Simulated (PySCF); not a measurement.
C₂H₅ClO₂Si, SMILES C=C(Cl)[SiH](O)O.

The structure is a stationary point at B3LYP-D3(BJ)/def2-SVP. This is a generated structure with no PubChem entry under its InChIKey; it may be hypothetical. Other conformers were not sampled.

Two levels are set side by side: TDA-PBE/def2-SVPD (PySCF) and TDA-B3LYP/def2-SVPD (PySCF). Vertical, same geometry. The lowest singlet is HOMO−1→LUMO 98 % with PBE and HOMO−1→LUMO 97 % with the other functional; states are paired by order. Differences are taken from unrounded values.

```csv
quantity,TDA-B3LYP,TDA-PBE,TDA-PBE minus TDA-B3LYP
lowest singlet excitation (eV),5.98,5.30,-0.68
lowest triplet excitation (TDA) (eV),4.00,3.99,-0.01
first bright state (f over 0.05) (eV),6.48,6.08,-0.40
its oscillator strength,0.17,0.05,-0.11
```

Functionals without exact exchange tend to place singlet excitations lower, as here. Differences between two approximate levels are no errors against the true value.

Rough cost on one machine, each run with all the roots and properties that it gave: TDA-B3LYP against TDA-PBE about 2 times.
